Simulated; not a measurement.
Reaction (ligand exchange at the Si–C bond): `CO[SiH](C)O` + NH₃ → `CO[SiH](N)O` + CH₄

Calculated with an electronic-structure code (gas phase, PBE0-D4/def2-TZVP geometries, no zero-point term in ΔE). CBS: MP2 limit from def2 TZ/QZ plus the TZ coupled-cluster correction, frozen cores. This one scheme is used for every species. DFT in def2-TZVPP. Each species was taken in one conformer, which may not be the lowest.

```json
{"level": "r2SCAN-D4", "ΔE (kJ/mol)": "-69.4"}
{"level": "PBE0-D4", "ΔE (kJ/mol)": "-65.2"}
{"level": "ωB97X-V", "ΔE (kJ/mol)": "-68.4"}
{"level": "ωB97M-V", "ΔE (kJ/mol)": "-68.7"}
{"level": "B2PLYP", "ΔE (kJ/mol)": "-71.7"}
{"level": "PBE0", "ΔE (kJ/mol)": "-65.5"}
{"level": "CCSD/def2-TZVPP", "ΔE (kJ/mol)": "-70.1"}
{"level": "HF/def2-QZVPP", "ΔE (kJ/mol)": "-80.1"}
```

(1) What does CCSD(T)/CBS give? (Best estimate.)

Largest T1 diagnostic among the species: 0.011.

## Answers

(1) The calculation gave: -68.7 kJ/mol. The listed levels differ from it by -0.7, 3.5, 0.3, 0.0, -3.0, 3.2, -1.4, -11.4 kJ/mol.

In def2-TZVPP, CCSD(T) changes the Hartree–Fock value by +10.9 kJ/mol (the triples alone add +1.2 kJ/mol) and MP2 changes it by +9.3 kJ/mol.

CCSD(T)/CBS has its own doubt, a few kJ/mol and more with outer-core shells, so smaller differences from it don't rank the levels.

Wall times of runs on species here (4 to 13 atoms): B97M-V/def2-TZVPP single point (3 runs), 1 to 10 s each on 2 to 4 threads; MP2/def2-QZVPP single point (2 runs), 13 to 39 s each on 2 to 4 threads, plus one NVIDIA H100 GPU for one of the runs. They ran on AMD EPYC 7R13 or Arm Neoverse V1 (where recorded). Some hosts and some GPUs were shared, so the times are rough. The program was a development build.
